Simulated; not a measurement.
`[AlH2][SiH]1C[SiH2]1` + NH₃ → `[NH2][AlH2]` + `C1[SiH2][SiH2]1`  (cleavage of the Al–Si bond)

Isolated molecules relaxed with PBE0-D4/def2-TZVP; ΔE leaves out vibrations. CCSD(T)/CBS adds triple-zeta CCSD(T) − MP2 to the extrapolated MP2 energy (def2 sets, frozen cores). This one scheme is used for every species. Functionals use def2-TZVPP. B3LYP here is the variant with VWN-RPA as its local correlation; programs differ in this.

| level | ΔE (kcal/mol) | difference from CCSD(T)/CBS |
| --- | --- | --- |
| LDA (SPW92) | -5.5 | 5.3 |
| PBE0-D4 | -7.0 | 3.8 |
| B3LYP-D4 | -12.5 | -1.7 |
| CAM-B3LYP-D4 | -15.9 | -5.1 |
| B2PLYP | -13.9 | -3.1 |
| r2SCAN | -9.6 | 1.2 |
| B3LYP | -14.5 | -3.7 |
| r2SCAN0 | -10.6 | 0.2 |
| BHLYP | -17.2 | -6.4 |
| LC-ωPBE | -13.4 | -2.6 |
| HF/def2-SVP | -22.6 | -11.8 |
| CCSD(T)/def2-SVP | -13.2 | -2.4 |
| HF/def2-TZVPP | -22.3 | -11.5 |
| CCSD(T)/def2-TZVPP | -10.9 | -0.1 |
| MP2/def2-QZVPP | -12.1 | -1.3 |
| MP2/CBS(def2) | -12.0 | -1.2 |
| CCSD(T)/CBS | -10.8 | 0 |

Largest T1 diagnostic among the species: 0.015.

At CCSD(T), def2-SVP lies −2.4 kcal/mol from the extrapolated value and def2-TZVPP −0.1 kcal/mol. Leaving LDA and LC-ωPBE aside and taking each functional with its dispersion term where it has one, the values, not all of them listed here, spread over 10.8 kcal/mol, from CAM-B3LYP-D4 to PBE-D4. LDA lies +0.8 kcal/mol from PBE without D4.

CCSD(T)/CBS has its own doubt, a few kJ/mol and more with outer-core shells, so smaller differences from it don't rank the levels.

Wall-clock times of runs on species here (4 to 11 atoms): CCSD(T)/def2-SVP single point (4 runs), 0.51 to 6.5 s each; LC-wPBE/def2-TZVPP single point (4 runs), 0.75 to 7.5 s each; CCSD(T)/def2-TZVPP single point (4 runs), 1.6 s to 8 min each; PBE0-D4/def2-TZVP vibrational analysis (4 runs), 7.5 s to 6.6 min each. They ran on 2 threads of various AMD EPYC and Intel Xeon processors (where recorded). Some hosts were shared, and the program was a development build.
